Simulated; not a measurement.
Results of a calculation; reference values are marked as such.
Species: the einsteinium ion Es29+. Configuration: [Xe] 4f14 5d2. Level of theory: scalar-relativistic Kohn-Sham, LB94 model potential, spin-polarised, spherical densities, finite nucleus; open shells are filled with parallel spins first (spin-orbit coupling, left out, can overturn this in heavy ions); Fermi nuclear charge, rms radius 5.85 fm (estimated from 0.836 A^(1/3) + 0.57 fm) (a radial shooting solver on a logarithmic mesh with Libxc functionals).

Unscreened Slater integrals over Kohn-Sham orbitals (cm^-1). They are taken over the spin-up orbitals.

| integral | value |
|---|---|
| F0(5d,5d) | 299850 |
| F2(5d,5d) | 159070 |
| F4(5d,5d) | 110260 |
| F0(5d,5p) | 311240 |
| F2(5d,5p) | 164730 |
| G1(5d,5p) | 207720 |
| G3(5d,5p) | 132600 |
| F0(5d,5s) | 323480 |
| G2(5d,5s) | 149990 |
| F0(5d,4f) | 373350 |
| F2(5d,4f) | 113780 |
| F4(5d,4f) | 57922 |
| G1(5d,4f) | 32417 |
| G3(5d,4f) | 35083 |
| G5(5d,4f) | 29803 |
| F0(5p,5p) | 324730 |
| F2(5p,5p) | 174750 |
| F0(5p,5s) | 339410 |
| G1(5p,5s) | 223110 |
| F0(5p,4f) | 397020 |
| F2(5p,4f) | 130230 |
| G2(5p,4f) | 38953 |
| G4(5p,4f) | 36778 |
| F0(5s,5s) | 357520 |
| F0(5s,4f) | 428780 |
| G3(5s,4f) | 49729 |
| F0(4f,4f) | 655920 |
| F2(4f,4f) | 343010 |
| F4(4f,4f) | 222670 |
| F6(4f,4f) | 162520 |

Derived for the open shells (J is the average intra-shell exchange parameter used in DFT+U). 5d: Racah B = F2/49 - 5 F4/441 = 1996 cm^-1, C = 35 F4/441 = 8751 cm^-1, C/B = 4.38, F4/F2 = 0.693, J = (F2 + F4)/14 = 19240 cm^-1.

The run behind this needed 0.32 s of wall time on one thread (processor not recorded).
